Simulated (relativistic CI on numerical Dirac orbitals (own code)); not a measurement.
Forbidden transitions in Ds LXVIII

Calculated at this level of theory: Dirac-Coulomb-Breit CI, KLI orbitals optimised for each configuration, model QED, unscaled Slater integrals (own radial code, finite nucleus).

Configuration list (outside the closed core [Ar] 3d10): 4s2 4p6 4d7, 4s2 4p6 4d6 4f, 4s2 4p5 4d8, 4s2 4p5 4d7 4f, 4s 4p6 4d8, 4s 4p6 4d7 4f, 4s2 4p6 4d6 5s, 4s2 4p6 4d5 4f 5s, 4s2 4p6 4d6 5p, 4s2 4p5 4d7 5s, 4s2 4p6 4d6 5f, 4s2 4p6 4d5 5s 5p, 4p6 4d8 4f, 4s2 4p6 4d6 6s, 4s 4p6 4d7 5s, 4p6 4d9, 4p5 4d10, 4p5 4d9 4f, 4s2 4p6 4d5 5s2, 4s2 4p6 4d4 4f 5s2, 4s2 4p5 4d5 4f 5s2, 4s 4p6 4d5 4f 5s2, 4p6 4d8 5s, 4p5 4d9 5s, 4p5 4d8 4f 5s, 4p6 4d7 5s2, 4p6 4d6 4f 5s2, 4p5 4d8 5s2, 4p5 4d7 4f 5s2. Double excitations out of closed p, d and f shells are left out; levels of such configurations are missing from the list, as are those of other unlisted configurations, and high levels can miss mixing partners.

```csv
λ vac (nm),Lower,Upper,Type,A (s⁻¹),log gf
7.7209,4s2 4p6 4d7 4P_5/2 [7],4s2 4p6 4d7 2D_5/2 [18],M1,1.05e+07,-4.25
8.1951,4s2 4p6 4d7 4F_7/2 [4],4s2 4p6 4d7 2G_7/2 [17],M1,9.06e+06,-4.14
8.3341,4s2 4p6 4d7 4F_5/2 [13],4s2 4p6 4d7 2D_3/2 [39],M1,4.65e+07,-3.71
8.4410,4s2 4p6 4d7 4F_9/2 [5],4s2 4p6 4d7 2G_7/2 [17],M1,1.24e+07,-3.97
8.5133,4s2 4p6 4d7 4P_3/2 [14],4s2 4p6 4d7 2D_3/2 [39],M1,2.38e+07,-3.99
8.5344,4s2 4p6 4d7 4F_9/2 [5],4s2 4p6 4d7 2H_9/2 [15],M1,1.76e+07,-3.72
8.6556,4s2 4p6 4d7 4F_7/2 [4],4s2 4p6 4d7 4F_5/2 [13],M1,4.87e+07,-3.48
8.6964,4s2 4p6 4d7 4F_9/2 [1],4s2 4p6 4d7 4F_9/2 [5],M1,1.87e+07,-3.67
8.9043,4s2 4p6 4d7 2H_11/2 [9],4s2 4p6 4d7 2H_9/2 [15],M1,1.12e+07,-3.88
8.9043,4s2 4p6 4d6 4f 4I°_15/2 [33],4s2 4p6 4d6 4f 4H°_13/2 [121],M1,1.41e+07,-3.63
8.9237,4s2 4p6 4d7 4P_3/2 [6],4s2 4p6 4d7 4P_3/2 [14],M1,2.57e+07,-3.91
8.9520,4s2 4p6 4d7 2P_3/2 [2],4s2 4p6 4d7 2P_1/2 [8],M1,2.27e+07,-4.26
8.9738,4s2 4p6 4d7 4F_9/2 [1],4s2 4p6 4d7 4F_7/2 [4],M1,3.12e+07,-3.52
9.0045,4s2 4p6 4d7 2P_3/2 [2],4s2 4p6 4d7 4P_5/2 [7],M1,9.33e+06,-4.17
9.0226,4s2 4p6 4d7 4P_5/2 [7],4s2 4p6 4d7 4P_3/2 [14],M1,2.41e+07,-3.93
9.1052,4s2 4p6 4d7 2P_3/2 [2],4s2 4p6 4d7 4P_3/2 [6],M1,1.55e+07,-4.11
9.2677,4s2 4p6 4d6 4f 4I°_15/2 [33],4s2 4p6 4d6 4f 6H°_15/2 [110],M1,1.81e+07,-3.43
9.4530,4s2 4p6 4d7 2D_5/2 [3],4s2 4p6 4d7 4P_5/2 [7],M1,9.65e+06,-4.11
9.5641,4s2 4p6 4d7 2D_5/2 [3],4s2 4p6 4d7 4P_3/2 [6],M1,1.74e+07,-4.02
9.6093,4s2 4p6 4d6 4f 4H°_13/2 [31],4s2 4p6 4d6 4f 6G°_13/2 [104],M1,1.26e+07,-3.61
```

Terms are leading LS components. Brackets give the number of a level in order of energy, since labels repeat. The list gives strong lines, with weight on those to low levels, among the lowest 400 of 10512 levels, so that lines to higher ones, which can be the strongest, are missing. Levels whose partners in the same complex of configurations lie outside the list can be far off, and so can their lines. Rates are taken at the computed energies, electric ones in the length gauge.

At this charge energies of transitions that change n are usually good to better than 1 %, and those within a shell (Δn = 0) to a few per cent.

LS names give the leading component of a level, which can be under half, so a name can repeat, a term be missing and a line seem to break the LS rules.

Run time: the calculation behind this took 11 s (wall time) on one thread of Intel Xeon Platinum 8559C (Emerald Rapids). The host was shared with other jobs, which can slow a run.
